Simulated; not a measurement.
Results of a calculation; reference values are marked as such.
Isoelectronic series with 47 electrons, each ion in its NIST ground configuration. Level of theory: Dirac Kohn-Sham, PBE, spin-unpolarised, spherical densities, point nucleus; open shells fill j = l - 1/2 first (a radial shooting solver on a logarithmic mesh with Libxc functionals). Total energies (hartree) and orbital eigenvalues (eV) (* marks an orbital that is empty in some or all of the ions):

ion    configuration  E (hartree)     5s1/2*      4d5/2      4d3/2
Ag     [Kr] 4d10 5s1  -5317.24063    -4.4061    -7.2255    -7.7823
Te5+   [Kr] 4d10 5s1  -6791.28192   -65.0371   -98.2037   -99.7141
La10+  [Kr] 4d10 5s1   -8472.0874  -161.6390  -242.0502  -245.1581
Ho20+  [Kr] 4d10 4f1  -12481.2499  -446.1541  -655.3491  -664.3287
Hf25+  [Kr] 4d10 4f1  -14827.1818  -638.0504  -931.6054  -945.5004
Ir30+  [Kr] 4d10 4f1  -17415.1675  -863.0309  -1251.461  -1271.993
Pb35+  [Kr] 4d10 4f1  -20259.4200  -1122.295  -1614.731  -1643.985
Fr40+  [Kr] 4d10 4f1  -23377.4891  -1417.436  -2021.353  -2061.827
U45+   [Kr] 4d10 4f1  -26791.3605  -1750.497  -2471.342  -2525.984
Bk50+  [Kr] 4d10 4f1  -30529.1277  -2124.094  -2964.750  -3037.010
No55+  [Kr] 4d10 4f1  -34627.6344  -2541.617  -3501.647  -3595.527

Estimate the row of Sm15+ ([Kr] 4d10 4f1).

Answer. E (hartree) -10365.7577; 5s1/2* -286.5447; 4d5/2 -423.1309; 4d3/2 -428.5902.

Timing: 12 timed runs behind this needed 0.11 to 0.13 s of wall time each (median 0.12 s), on one thread (processor not recorded).
